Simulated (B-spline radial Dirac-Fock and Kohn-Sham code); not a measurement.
# Photoemission from Bh at 10400 eV, detector at θ = 54.7°, φ = 0°

System: the Bh atom, configuration 1s2 2s2 2p6 3s2 3p6 3d10 4s2 4p6 4d10 4f14 5s2 5p6 5d10 5f14 6s2 6p6 6d5 7s2 (predicted ground configuration). Calculated with a B-spline atomic structure program, using Dirac-Hartree-Slater photoionisation with a Latter tail; cross sections with all multipoles, angular parameters from the dipole term and its interference with E2. Thresholds are orbital energies of the model. For linearly polarised light dσ/dΩ = σ/(4π) [1 + β P₂(cos θ) + (δ + γ cos²θ) sin θ cos φ], with θ from the polarisation vector and φ the angle between the beam and the projection of the electron momentum on the plane normal to the polarisation. The dipole factor is 1 + βP₂ and the non-dipole term is the rest of the bracket. Open shells are filled statistically over j.

| subshell | threshold (eV) | σ (kb) | β | γ | δ | dipole factor | non-dipole term | dσ/dΩ (kb/sr) |
| --- | --- | --- | --- | --- | --- | --- | --- | --- |
| 3s | 8980.0 | 5.05 | 1.38 | 1.94 | 0.003 | 1.001 | +0.530 | 0.615 |
| 3p1/2 | 8538.0 | 7.65 | 1.25 | 0.75 | 0.055 | 1.001 | +0.250 | 0.761 |
| 3p3/2 | 6507.9 | 19.7 | 1.41 | -0.06 | 0.020 | 1.001 | -0.001 | 1.57 |
| 3d3/2 | 5802.9 | 20.9 | 1.20 | 0.13 | 0.130 | 1.001 | +0.143 | 1.90 |
| 3d5/2 | 5435.1 | 25.9 | 1.26 | 0.43 | 0.112 | 1.001 | +0.207 | 2.49 |
| 4s | 2505.9 | 1.85 | 1.53 | 0.52 | -0.015 | 1.001 | +0.130 | 0.166 |
| 4p1/2 | 2291.1 | 2.54 | 1.67 | 0.04 | -0.024 | 1.001 | -0.008 | 0.201 |
| 4p3/2 | 1720.8 | 5.47 | 1.67 | 0.00 | 0.027 | 1.001 | +0.022 | 0.446 |
| 4d3/2 | 1381.1 | 4.56 | 1.43 | 0.68 | 0.115 | 1.001 | +0.279 | 0.464 |
| 4d5/2 | 1284.1 | 5.68 | 1.33 | 0.88 | 0.106 | 1.001 | +0.327 | 0.600 |
| 4f5/2 | 835.7 | 1.31 | 0.96 | 1.51 | 0.324 | 1.001 | +0.677 | 0.175 |
| 4f7/2 | 807.5 | 1.54 | 0.90 | 1.55 | 0.334 | 1.001 | +0.695 | 0.208 |
| 5s | 620.2 | 0.580 | 1.56 | 0.33 | -0.016 | 1.001 | +0.076 | 0.0497 |
| 5p1/2 | 526.2 | 0.745 | 1.71 | 0.03 | -0.022 | 1.002 | -0.009 | 0.0589 |
| 5p3/2 | 368.4 | 1.50 | 1.71 | 0.05 | 0.028 | 1.002 | +0.038 | 0.124 |
| 5d3/2 | 229.9 | 1.06 | 1.47 | 0.78 | 0.108 | 1.001 | +0.301 | 0.110 |
| 5d5/2 | 206.8 | 1.30 | 1.33 | 0.96 | 0.103 | 1.001 | +0.346 | 0.140 |
| 5f5/2 | 46.61 | 0.227 | 0.95 | 1.53 | 0.315 | 1.001 | +0.673 | 0.0302 |
| 5f7/2 | 42.24 | 0.262 | 0.89 | 1.56 | 0.326 | 1.001 | +0.692 | 0.0353 |
| 6s | 103.3 | 0.133 | 1.57 | 0.28 | -0.016 | 1.001 | +0.063 | 0.0113 |
| 6p1/2 | 71.61 | 0.150 | 1.72 | 0.04 | -0.022 | 1.002 | -0.007 | 0.0118 |
| 6p3/2 | 42.37 | 0.256 | 1.72 | 0.07 | 0.029 | 1.002 | +0.042 | 0.0213 |
| 6d3/2 | 8.26 | 0.0464 | 1.47 | 0.80 | 0.107 | 1.001 | +0.305 | 0.00483 |
| 6d5/2 | 6.35 | 0.0504 | 1.33 | 0.97 | 0.103 | 1.001 | +0.349 | 0.00542 |
| 7s | 9.20 | 0.0145 | 1.57 | 0.27 | -0.016 | 1.001 | +0.061 | 0.00122 |
